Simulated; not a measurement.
Coulomb parameter of the 5d shell of the osmium ion Os3+ in the model configuration [Xe] 4f14 5d4 6p1, as a second difference U = [E(n + 0.5) + E(n - 0.5) - 2 E(n)] / (0.5)^2 with all orbitals relaxed. "Bare": the charge of the atom changes with n. "Screened": the 6p shell takes up the change at fixed total charge, which measures U(5d,5d) + U(6p,6p) - 2 U(5d,6p). All-electron calculation, scalar-relativistic Kohn-Sham, LDA (Slater exchange, Perdew-Wang correlation), spin-unpolarised, spherical densities, point nucleus. Program: a radial shooting solver on a logarithmic mesh with Libxc functionals. Estimate both.

Answer. U(bare) = 12.874 eV, U(screened by 6p) = 2.067 eV, against the Slater integral F0(5d,5d) = 15.700 eV with frozen orbitals.

Timing: 5 timed runs behind this took 0.18 s of wall time each, on one thread (processor not recorded).
